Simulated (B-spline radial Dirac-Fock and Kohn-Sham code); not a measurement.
**X-ray scattering factor of Ra⁶²⁺**

System: the Ra⁶²⁺ ion, [Ar] 3d8.

The computed values come from a radial atomic solver: Dirac-Fock densities. f₀ is the Fourier transform of the spherical electron density, S the Waller-Hartree incoherent function, and s = sin θ/λ. The electron scattering factor follows from the Mott-Bethe formula f_e = 0.023934 Å⁻¹·(Z − f₀)/s².

```tsv
s (Å⁻¹)	f₀	S	f_e (Å)
0	26.000	0.000	–
0.07	25.984	0.014	302.914
0.09	25.974	0.022	183.275
0.11	25.962	0.033	122.713
0.14	25.938	0.054	75.786
0.17	25.908	0.080	51.422
0.22	25.847	0.133	30.735
0.27	25.770	0.200	20.431
0.33	25.657	0.298	13.702
0.41	25.473	0.456	8.903
0.51	25.191	0.699	5.780
0.63	24.779	1.052	3.812
0.79	24.116	1.615	2.450
0.97	23.231	2.356	1.648
1.21	21.869	3.480	1.081
1.5	20.029	4.965	0.723
1.86	17.617	6.863	0.487
2.3	14.746	9.085	0.331
2.86	11.585	11.566	0.224
3.54	8.774	14.002	0.151
4.4	6.665	16.347	0.101
5.45	5.372	18.464	0.067
6.76	4.422	20.378	0.044
```

f₀ starts at the number of electrons, 26, and has fallen to half at s ≈ 2.61 Å⁻¹. The sum of ⟨r²⟩ over the electrons is 0.4313 bohr². For an ion f_e diverges as s goes to zero, because of the net charge.
